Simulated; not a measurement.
Relaxation of a periodic cell of 20 atoms, NaH$_{12}$ClO$_{6}$ (contents 6 H2O + 1 Na + 1 Cl, density as packed 1.24 g/cm³ with natural masses), to a largest force component of 0.3 eV/Å in at most 15 steps.

The calculation used an electronic-structure code, DFT PBE, scalar-relativistic, plane waves, PAW. Settings: accuracy low, cutoff 420 eV, k mesh 1x1x1, fermi-dirac smearing 0.05 eV, no spin polarisation.

```xyz
20
Lattice="6.0732 0.0000 0.0000 0.0000 6.0732 0.0000 0.0000 0.0000 6.0732" Properties=species:S:1:pos:R:3
O 4.983 4.177 5.318
H 4.800 3.850 4.425
H 4.501 3.567 5.895
O 0.464 5.820 0.538
H -0.353 5.584 1.002
H 0.268 6.683 0.144
O 2.718 2.820 2.379
H 3.448 3.456 2.354
H 3.139 1.972 2.175
O 1.533 2.822 5.526
H 2.264 3.334 5.901
H 1.965 2.049 5.133
O 3.904 0.868 0.438
H 4.172 1.074 -0.470
H 3.177 0.237 0.330
O 5.558 5.938 3.171
H 6.103 5.922 3.972
H 6.190 6.127 2.462
Na 5.928 2.599 2.214
Cl 2.508 5.151 3.741
```

Problem. Where does it end, and by what steps?

Solution. It did not converge within its limit. Limits of this set-up: coarse k mesh, low accuracy level. After 14 steps the energy has fallen by 4.527 eV; Na19 moved furthest, 1.46 Å. Joined: O1–Na19, O10–Na19, Na19–Cl20.

| step | energy less start (eV) | largest force component (eV/Å) | accepted |
| --- | --- | --- | --- |
| 0 | 0.0000 | 1.060 | yes |
| 1 | -1.1748 | 1.728 | yes |
| 2 | -1.9917 | 1.605 | yes |
| 3 | -2.5751 | 1.609 | yes |
| 4 | -3.0242 | 1.069 | yes |
| 5 | -3.3161 | 0.894 | yes |
| 6 | -3.5809 | 0.670 | yes |
| 7 | -3.7884 | 0.429 | yes |
| 8 | -3.8926 | 1.060 | yes |
| 9 | -4.0262 | 1.224 | yes |
| 10 | -4.1657 | 0.731 | yes |
| 11 | -4.2788 | 0.679 | yes |
| 12 | -4.3881 | 0.522 | yes |
| 13 | -4.4707 | 0.893 | yes |
| 14 | -4.5273 | 0.762 | yes |

```xyz
20
Lattice="6.0732 0.0000 0.0000 0.0000 6.0732 0.0000 0.0000 0.0000 6.0732" Properties=species:S:1:pos:R:3
O 4.986 3.837 5.048
H 4.120 4.227 4.761
H 4.762 2.958 5.419
O 0.053 5.256 1.041
H -0.379 4.766 0.290
H 0.723 5.803 0.586
O 2.818 2.764 2.436
H 2.943 3.693 2.735
H 3.073 2.728 1.499
O 1.336 2.346 5.626
H 1.591 3.285 5.739
H 2.201 1.877 5.573
O 3.954 1.321 -0.367
H 4.214 0.946 -1.241
H 4.008 0.548 0.253
O 5.753 6.842 3.344
H 6.509 6.360 3.760
H 5.657 6.349 2.496
Na 6.664 2.962 3.424
Cl 2.280 5.183 4.226
```

Run time: 17 s on 1 thread of Intel(R) Xeon(R) Platinum 8488C (Sapphire Rapids), with other jobs on the host, peak memory 0.37 GiB.
